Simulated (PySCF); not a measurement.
The aim was a calculation of C$_{4}$H$_{9}$, charge -1, singlet, at a GFN2-xTB geometry (in this run its highest filled SCF level lies above zero, so its values depend strongly on the basis, on diffuse functions most of all) with M062X/def2-SV(P) in PySCF.

Here is a job for PySCF.
```python
from pyscf import gto, scf, dft

mol = gto.Mole()
mol.atom = '''
    C     0.00360706    0.07275878    0.35852744
    H     0.01413019   -0.02455558    1.49184561
    C     0.00197210    1.48905250   -0.21294948
    H    -0.87836911    2.02265113    0.26479170
    H     0.89409793    2.01789160    0.24792523
    C     1.24251803   -0.68650164   -0.13018073
    H     1.27251834   -0.67330054   -1.21910898
    H     2.14853428   -0.20354655    0.23586489
    H     1.24765967   -1.73021109    0.20964392
    C    -1.24843893   -0.67981278   -0.10647724
    H    -1.29908454   -0.66639513   -1.19463808
    H    -1.25271749   -1.72349693    0.23343705
    H    -2.14471882   -0.19201806    0.27671870
'''
mol.basis = 'def2-sv(p)'
mol.charge = -1
mol.verbose = 4
mol.build()

mf = dft.RKS(mol)
mf.xc = 'm062x'
mf.max_cycle = 3
mf.kernel()
```

Output, abridged:

```
number of NR pGTOs = 132
number of NR cGTOs = 74
basis = def2-sv(p)
ecp = {}

******** <class 'pyscf.dft.rks.RKS'> ********
method = RKS
initial guess = minao
damping factor = 0
level_shift factor = 0
DIIS = <class 'pyscf.scf.diis.CDIIS'>
diis_start_cycle = 1
diis_space = 8
diis_damp = 0
SCF conv_tol = 1e-09
SCF conv_tol_grad = None
SCF max_cycles = 3
direct_scf = True
direct_scf_tol = 1e-13
XC library pyscf.dft.libxc version 7.1.2
    S. Lehtola, C. Steigemann, M. J. T. Oliveira, and M. A. L. Marques,  SoftwareX 7, 1–5 (2018)
XC functionals = m062x
    Y. Zhao and D. G. Truhlar,  Theor. Chem. Acc. 120, 215 (2008)
    Y. Zhao and D. G. Truhlar,  Theor. Chem. Acc. 120, 215 (2008)
radial grids:
    Treutler-Ahlrichs [JCP 102, 346 (1995); DOI:10.1063/1.469408] (M4) radial grids

becke partition: Becke, JCP 88, 2547 (1988); DOI:10.1063/1.454033
pruning grids: <function nwchem_prune>
grids dens level: 3
symmetrized grids: False
atomic radii adjust function: <function treutler_atomic_radii_adjust>
small_rho_cutoff = 0
Set gradient conv threshold to 3.16228e-05
Initial guess from minao.
tot grids = 144744
init E= -157.739251040505
  HOMO = -0.210044242610708  LUMO = 0.0383382098952634  gap/eV = 6.75883
cycle= 1 E= -157.435745012419  delta_E= 0.304  |g|= 0.538  |ddm|= 3.24
  HOMO = 0.170016733239911  LUMO = 0.273537441034174  gap/eV = 2.81694
cycle= 2 E= -157.432679424971  delta_E= 0.00307  |g|= 0.567  |ddm|=    3
  HOMO = 0.0387176300096859  LUMO = 0.259304606571579  gap/eV = 6.00248
cycle= 3 E= -157.527366675666  delta_E= -0.0947  |g|= 0.0397  |ddm|= 1.81
SCF not converged.
SCF energy = -157.527366675666
```

Problem. Diagnose this run.

Solution. max_cycle is too small for the SCF. The run doesn't converge: `SCF not converged.`. Mend: leave the default of 50.
```diff
 mf.xc = 'm062x'
-mf.max_cycle = 3
 mf.kernel()
```
The mended run converges to -157.52784 Eh.
